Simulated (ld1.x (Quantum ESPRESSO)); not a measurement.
Pseudopotential generation for Ce: PAW, PBE, scalar-relativistic.

ld1.x (Quantum ESPRESSO) 7.5 was run on this input:

```
&input
   title='Ce', zed=58., rel=1, dft='PBE', iswitch=3,
   config='[Xe] 4f1 5d1 6s1.75 6p0.25',
   nld=3, rlderiv=3.80, eminld=-5.0, emaxld=5.0, deld=0.02
 /
 &inputp
   pseudotype=3, lpaw=.true., tm=.true., lloc=-1, rcloc=2.35,
   nlcc=.true., new_core_ps=.true.,
   which_augfun='PSQ', rmatch_augfun_nc=.true.,
   file_pseudopw='Ce.UPF', file_wfcaegen='ae.wfc', file_wfcncgen='nc.wfc', file_beta='beta', file_chi='chi', file_wfcusgen='us.wfc'
 /
6
5S  1  0   2.00   0.00  2.05  2.55  0.0
6S  2  0   1.75   0.00  2.05  2.55  0.0
5P  2  1   6.00   0.00  2.30  3.15  0.0
6P  3  1   0.25   0.00  2.30  3.15  0.0
5D  3  2   1.00   0.00  2.90  3.50  0.0
5D  3  2   0.00   0.10  2.90  3.50  0.0
 &test
   configts(1)='5s2 5p6 5d1 6s1.75 6p0.25'
 /
```

Command:

```bash
ld1.x < Ce.in > Ce.out
```

The program printed (shortened: banner, matrices, multipoles, cross overlaps and the repeated all-electron block are left out):

```
[... start of the log left out ...]
     s(5D/5D) =  1.000000  <r> =   2.9260  <r2> =   10.3469  r(max) =   2.1480
     s(6S/6S) =  1.000000  <r> =   4.3288  <r2> =   21.2124  r(max) =   3.7231
     s(6P/6P) =  1.000000  <r> =   5.8880  <r2> =   39.7692  r(max) =   4.8407

     ------------------------ End of All-electron run ------------------------

     --------------------- Generating PAW atomic setup --------------------

      Generating local potential from pseudized AE potential:
      Matching radius rcloc =   2.3500

      Local pseudo, rcloc= 2.374 Estimated cut-off energy=     4.45 Ry

      Computing core charge for nlcc:

       r > 1.12 : true rho core
      Core charge pseudized with two Bessel functions
      Integrated core pseudo-charge :  21.42
      Wfc-us  5S rcutus= 2.559  Estimated cut-off energy=     8.58 Ry
      Wfc-us  6S rcutus= 2.559  Estimated cut-off energy=    17.37 Ry
      Wfc-us  5P rcutus= 3.125  Estimated cut-off energy=     8.96 Ry
      Wfc-us  6P rcutus= 3.125  Estimated cut-off energy=    16.77 Ry
      Wfc-us  5D rcutus= 3.542  Estimated cut-off energy=     9.25 Ry
      Wfc-us  5D rcutus= 3.542  Estimated cut-off energy=    12.37 Ry

     Required augmentation: PSQ   radius:    3.500000

     Q pseudized with Bessel functions
     Expected ecutrho=      61.4322 due to l1=  1   l2=  2

 %%%%%%%%%%%%%%%%%%%%%%%%%%%%%%%%%%%%%%%%%%%%%%%%%%%%%%%%%%%%%%%%%%%%%%%%%%%%%%
     Error in routine new_paw_hamiltonian (1):
     negative rho
 %%%%%%%%%%%%%%%%%%%%%%%%%%%%%%%%%%%%%%%%%%%%%%%%%%%%%%%%%%%%%%%%%%%%%%%%%%%%%%

     stopping ...
```

The run stopped because the spherical valence density built from the smooth waves and the augmentation charge turned negative at some radius.

The run took about 0.24 s on one core of a shared server CPU.
